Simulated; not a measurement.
Consider the ligand exchange at the Al–O bond: `C[O][AlH2]` + `NCN` → `NC[NH][AlH2]` + CH₃OH.

Gas-phase electronic energies from the program, PBE0-D4/def2-TZVP geometries. CBS: MP2 limit from def2 TZ/QZ plus the TZ coupled-cluster correction, frozen cores. This one scheme is used for every species. Functionals use def2-TZVPP. B3LYP here is the variant with VWN-RPA as its local correlation; programs differ in this. HSE06 is defined as in plane-wave codes. Each species was taken in one conformer, which may not be the lowest.

```json
{"level": "LDA (SPW92)", "ΔE (kJ/mol)": "34.0", "difference from CCSD(T)/CBS": "-3.7"}
{"level": "PBE-D4", "ΔE (kJ/mol)": "35.3", "difference from CCSD(T)/CBS": "-2.4"}
{"level": "revPBE-D4", "ΔE (kJ/mol)": "34.6", "difference from CCSD(T)/CBS": "-3.1"}
{"level": "BLYP-D4", "ΔE (kJ/mol)": "39.8", "difference from CCSD(T)/CBS": "2.1"}
{"level": "r2SCAN-D4", "ΔE (kJ/mol)": "39.4", "difference from CCSD(T)/CBS": "1.7"}
{"level": "B97M-V", "ΔE (kJ/mol)": "39.7", "difference from CCSD(T)/CBS": "2.0"}
{"level": "B3LYP-D4", "ΔE (kJ/mol)": "40.5", "difference from CCSD(T)/CBS": "2.8"}
{"level": "r2SCANh-D4", "ΔE (kJ/mol)": "39.5", "difference from CCSD(T)/CBS": "1.8"}
{"level": "r2SCAN0-D4", "ΔE (kJ/mol)": "39.6", "difference from CCSD(T)/CBS": "1.9"}
{"level": "HSE06-D4", "ΔE (kJ/mol)": "36.1", "difference from CCSD(T)/CBS": "-1.6"}
{"level": "BHLYP-D4", "ΔE (kJ/mol)": "42.6", "difference from CCSD(T)/CBS": "4.9"}
{"level": "CAM-B3LYP-D4", "ΔE (kJ/mol)": "42.3", "difference from CCSD(T)/CBS": "4.6"}
{"level": "ωB97X-V", "ΔE (kJ/mol)": "40.5", "difference from CCSD(T)/CBS": "2.8"}
{"level": "ωB97M-V", "ΔE (kJ/mol)": "39.8", "difference from CCSD(T)/CBS": "2.1"}
{"level": "B2PLYP", "ΔE (kJ/mol)": "42.0", "difference from CCSD(T)/CBS": "4.3"}
{"level": "PBE-QIDH", "ΔE (kJ/mol)": "38.5", "difference from CCSD(T)/CBS": "0.8"}
{"level": "PBE", "ΔE (kJ/mol)": "36.9", "difference from CCSD(T)/CBS": "-0.8"}
{"level": "BLYP", "ΔE (kJ/mol)": "42.9", "difference from CCSD(T)/CBS": "5.2"}
{"level": "r2SCAN", "ΔE (kJ/mol)": "39.9", "difference from CCSD(T)/CBS": "2.2"}
{"level": "PBE0", "ΔE (kJ/mol)": "37.7", "difference from CCSD(T)/CBS": "0.0"}
{"level": "B3LYP", "ΔE (kJ/mol)": "43.0", "difference from CCSD(T)/CBS": "5.3"}
{"level": "r2SCANh", "ΔE (kJ/mol)": "40.0", "difference from CCSD(T)/CBS": "2.3"}
{"level": "r2SCAN0", "ΔE (kJ/mol)": "40.2", "difference from CCSD(T)/CBS": "2.5"}
{"level": "HSE06", "ΔE (kJ/mol)": "37.5", "difference from CCSD(T)/CBS": "-0.2"}
{"level": "BHLYP", "ΔE (kJ/mol)": "44.7", "difference from CCSD(T)/CBS": "7.0"}
{"level": "CAM-B3LYP", "ΔE (kJ/mol)": "43.8", "difference from CCSD(T)/CBS": "6.1"}
{"level": "LC-ωPBE", "ΔE (kJ/mol)": "40.5", "difference from CCSD(T)/CBS": "2.8"}
{"level": "HF/def2-SVP", "ΔE (kJ/mol)": "46.9", "difference from CCSD(T)/CBS": "9.2"}
{"level": "MP2/def2-SVP", "ΔE (kJ/mol)": "40.4", "difference from CCSD(T)/CBS": "2.7"}
{"level": "CCSD/def2-SVP", "ΔE (kJ/mol)": "40.6", "difference from CCSD(T)/CBS": "2.9"}
{"level": "HF/def2-TZVPP", "ΔE (kJ/mol)": "47.7", "difference from CCSD(T)/CBS": "10.0"}
{"level": "MP2/def2-TZVPP", "ΔE (kJ/mol)": "38.4", "difference from CCSD(T)/CBS": "0.7"}
{"level": "SCS-MP2/def2-TZVPP", "ΔE (kJ/mol)": "40.0", "difference from CCSD(T)/CBS": "2.3"}
{"level": "CCSD/def2-TZVPP", "ΔE (kJ/mol)": "39.5", "difference from CCSD(T)/CBS": "1.8"}
{"level": "CCSD(T)/def2-TZVPP", "ΔE (kJ/mol)": "38.0", "difference from CCSD(T)/CBS": "0.3"}
{"level": "HF/def2-QZVPP", "ΔE (kJ/mol)": "48.2", "difference from CCSD(T)/CBS": "10.5"}
{"level": "MP2/def2-QZVPP", "ΔE (kJ/mol)": "38.3", "difference from CCSD(T)/CBS": "0.6"}
{"level": "SCS-MP2/def2-QZVPP", "ΔE (kJ/mol)": "39.9", "difference from CCSD(T)/CBS": "2.2"}
{"level": "HF/CBS(def2)", "ΔE (kJ/mol)": "48.2", "difference from CCSD(T)/CBS": "10.5"}
{"level": "CCSD/CBS(def2)", "ΔE (kJ/mol)": "39.3", "difference from CCSD(T)/CBS": "1.6"}
{"level": "CCSD(T)/CBS", "ΔE (kJ/mol)": "37.7", "difference from CCSD(T)/CBS": "0"}
```

(1) What do rigid-rotor, harmonic-oscillator terms from PBE0-D4/def2-TZVP frequencies (298.15 K, 1 bar) make of the CCSD(T)/CBS value? (Best estimate.)

Largest T1 diagnostic among the species: 0.012.

Answers

(1) Computed: ΔZPE = -1.0 kJ/mol, ΔH = +36.7 kJ/mol, ΔS = -8 J/(mol·K), ΔG = +38.9 kJ/mol.

In def2-TZVPP, CCSD(T) changes the Hartree–Fock value by −9.7 kJ/mol (the triples alone add −1.5 kJ/mol) and MP2 changes it by −9.4 kJ/mol. Leaving LDA and LC-ωPBE aside and taking each functional with its dispersion term where it has one, the values spread over 7.9 kJ/mol, from revPBE-D4 to BHLYP-D4.

CCSD(T)/CBS has its own doubt, a few kJ/mol and more with outer-core shells, so smaller differences from it don't rank the levels.

Wall times of runs on species here (6 to 11 atoms): CCSD(T)/def2-SVP single point (4 runs), 0.55 to 4.5 s each on 2 to 4 threads; BHLYP-D4/def2-TZVPP single point (4 runs), 1 to 4.1 s each on 2 to 4 threads; B3LYP-D4/def2-TZVPP single point (4 runs), 1.1 to 6 s each on 2 to 4 threads; r2SCAN-D4/def2-TZVPP single point (4 runs), 1.6 to 7 s each on 2 to 4 threads; PBE0-D4/def2-TZVP relaxation (4 runs), 6 to 29 s each on 2 to 4 threads; CCSD(T)/def2-QZVPP single point, 87 s on 2 threads. They ran on Arm Neoverse V1 or Arm Neoverse V2 (where recorded). Some hosts were shared, so the times are rough. The program was a development build.
